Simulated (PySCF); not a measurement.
Species: Sn17H36 nanodot, charge 0, multiplicity 1, gas phase. Level: B3LYP-D3(BJ)/def2-SVP // PBE-D3(BJ)/def2-SVP (PySCF). B3LYP has the VWN-RPA correlation part, as in Gaussian. def2 core potentials replace the inner electrons of Sn. 1 Ha = 27.2114 eV.

```tsv
state (all at the geometry of the parent)	total energy (Ha)
parent, N electrons	-3666.12248
N − 1 electrons	-3665.84250
N + 1 electrons	-3666.19080
```

The lowest singlet excitation (Tamm–Dancoff, same level and geometry) is 3.43 eV; the HOMO lies at -6.66 eV against the vacuum level. Excitations are Tamm–Dancoff values on a coarser integration grid. The basis has no diffuse functions, so Rydberg states are missing or too high.

Problem. Work out the vertical ionisation energy, the vertical electron affinity and the fundamental gap. How much is the lowest singlet exciton bound, and how far is −ε(HOMO) from the ionisation energy?

Solution. IE = E(N − 1) − E(N) = 0.27998 Ha = 7.62 eV. EA = E(N) − E(N + 1) = 0.06832 Ha = 1.86 eV. Both are measured against an electron at rest far away. Fundamental gap IE − EA = 5.76 eV. The basis has no diffuse functions, which puts the anion too high, so the affinity is too small and the gap too large. Exciton binding = fundamental gap − S1 = 5.76 − 3.43 = 2.33 eV for the lone molecule; screening in a film lowers it. IE − (−ε(HOMO)) = 7.62 − 6.66 = 0.96 eV, which is zero for the exact functional.
